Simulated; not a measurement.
`B[O][GaH2]` + `CCN` → `CC[NH][GaH2]` + `BO`  (ligand exchange at a Ga–O bond)

Calculated with an electronic-structure code (gas phase, PBE0-D4/def2-TZVP geometries, no zero-point term in ΔE). CCSD(T)/CBS adds triple-zeta CCSD(T) − MP2 to the extrapolated MP2 energy (def2 sets, frozen cores). This one scheme is used for every species. Functionals use def2-TZVPP. For Ga outer-core shells are correlated without core-valence functions, which leaves a few kJ/mol of doubt a bond. Scalar relativity is left out up to krypton. One conformer a species, not always the lowest.

`B[O][GaH2]`:

Z-matrix (Å, degrees):
```
B
O 1 1.331
H 1 1.205 2 118.8
H 1 1.208 2 120.8 3 -180.0
Ga 2 1.788 1 149.5 3 179.9
H 5 1.555 2 114.4 1 92.1
H 5 1.555 2 114.4 1 -91.9
```

`CCN`:

Cartesian coordinates in Å:
```
C -0.655 -0.237 0.816
C -0.228 0.173 -0.585
N 1.206 0.234 -0.817
H -1.745 -0.260 0.912
H -0.268 0.463 1.563
H -0.276 -1.233 1.064
H -0.647 1.156 -0.825
H -0.655 -0.520 -1.317
H 1.630 -0.668 -0.635
H 1.638 0.890 -0.176
```

`CC[NH][GaH2]`:

Cartesian coordinates in Å:
```
C -1.628 0.550 0.006
C -0.137 0.794 0.168
N 0.679 -0.158 -0.550
Ga 1.825 -1.384 0.141
H -1.919 0.606 -1.046
H -2.210 1.296 0.554
H -1.898 -0.442 0.376
H 0.128 0.739 1.229
H 0.097 1.820 -0.150
H 0.530 -0.126 -1.548
H 2.557 -2.314 -0.877
H 1.974 -1.381 1.696
```

`BO`:

```xyz
5

B     0.365   -0.201    0.062
O    -0.567    0.753    0.257
H     1.357   -0.130    0.727
H     0.189   -1.073   -0.746
H    -1.343    0.651   -0.300
```

CCSD(T)/CBS gives -1.5 kJ/mol.

Problem. Another level gave +4.5 kJ/mol. Which?
A. revPBE-D4/def2-TZVPP
B. HF/def2-TZVPP
C. LDA (SPW92)/def2-TZVPP
D. PBE-QIDH/def2-TZVPP

Solution. D. PBE-QIDH 4.5, revPBE-D4 -1.3, HF/def2-TZVPP 24.6, LDA (SPW92) -8.3 kJ/mol.

Largest T1 diagnostic among the species: 0.016.

From BLYP to BHLYP (50 % exact exchange), in def2-TZVPP and without D4, ΔE moves by +5.1 kJ/mol. In def2-TZVPP, CCSD(T) changes the Hartree–Fock value by −22.1 kJ/mol (the triples alone add −3.1 kJ/mol) and MP2 changes it by −23.9 kJ/mol. The D4 term adds −4.7 kJ/mol with B3LYP and −2.6 kJ/mol with PBE0; it sums over pairs of atoms, weighted by their polarisabilities, and B3LYP, whose exchange is more repulsive, gets the larger term.

B3LYP here is the variant with VWN-RPA as its local correlation; programs differ in this.

CCSD(T)/CBS has its own doubt, a few kJ/mol and more with outer-core shells, so smaller differences from it don't rank the levels.

Wall times of runs on species here (5 to 12 atoms): revPBE-D4/def2-TZVPP single point (4 runs), 0.55 to 3.9 s each; PBE-D4/def2-TZVPP single point (4 runs), 0.75 to 4.8 s each; PBE0-D4/def2-TZVPP single point (4 runs), 0.65 to 6 s each; PBE0-D4/def2-TZVP relaxation (4 runs), 3.9 to 72 s each; CCSD(T)/def2-TZVPP single point (4 runs), 2.5 s to 3.8 min each; PBE0-D4/def2-TZVP vibrational analysis (4 runs), 13 s to 5.7 min each. They ran on 2 to 4 threads of Arm Neoverse N1 or Intel Xeon at 2.5 GHz (where recorded). Some hosts were shared, so the times are rough. The program was a development build.
